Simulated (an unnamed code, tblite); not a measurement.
Forces on MoO2(CH3)2 (C₂H₆MoO₂) at its r2SCAN-D4/def2-SVP geometry. The state is a singlet with charge 0.

In the def2 sets Mo takes a core potential; there is no spin–orbit coupling. The xTB rows come from tblite.

GFN1-xTB (tblite), largest force 2.74 eV/Å:

```xyz
11
positions Å, forces eV/Å
Mo    0.247   -0.702    0.269    0.852   -2.427    0.930
O     1.802   -1.323    0.069   -1.008    0.938   -0.139
O    -0.705   -1.798    1.128    0.264    1.181   -0.673
C    -0.606   -0.414   -1.624    0.044   -0.075    0.034
H    -0.621   -1.338   -2.225   -0.130    0.417   -0.048
H    -0.009    0.345   -2.162   -0.333   -0.230   -0.021
H    -1.643   -0.056   -1.500    0.285   -0.082   -0.278
C     0.372    1.078    1.370    0.013   -0.088    0.029
H    -0.642    1.510    1.447    0.391    0.063    0.085
H     1.040    1.781    0.840   -0.244   -0.036    0.323
H     0.763    0.918    2.388   -0.134    0.340   -0.243
```

GFN2-xTB (tblite), largest force 3.41 eV/Å:

```
Mo 1.063 -3.027 1.159
O -1.151 1.029 -0.138
O 0.328 1.311 -0.758
C 0.118 -0.125 0.218
H -0.136 0.367 -0.092
H -0.172 -0.027 -0.233
H -0.020 -0.009 -0.299
C 0.021 -0.269 -0.067
H 0.103 0.220 0.160
H -0.043 0.187 0.231
H -0.111 0.343 -0.180
```

r2SCAN-D4/def2-TZVP (unnamed code), largest force 0.34 eV/Å:

```
Mo -0.019 0.052 -0.022
O 0.089 -0.034 -0.010
O -0.055 -0.061 0.048
C -0.136 0.024 -0.311
H 0.001 0.265 0.167
H -0.160 -0.196 0.137
H 0.276 -0.089 -0.038
C 0.031 0.276 0.196
H 0.266 -0.107 -0.019
H -0.183 -0.181 0.141
H -0.110 0.051 -0.289
```

Wall times with 11 atoms in the input: r2SCAN-D4/def2-TZVP single point in the unnamed code, 4.5 s on 4 threads, on Arm Neoverse V2. The times give a sense of scale. The hosts were shared, so the times are rough. The unnamed code was a development build.
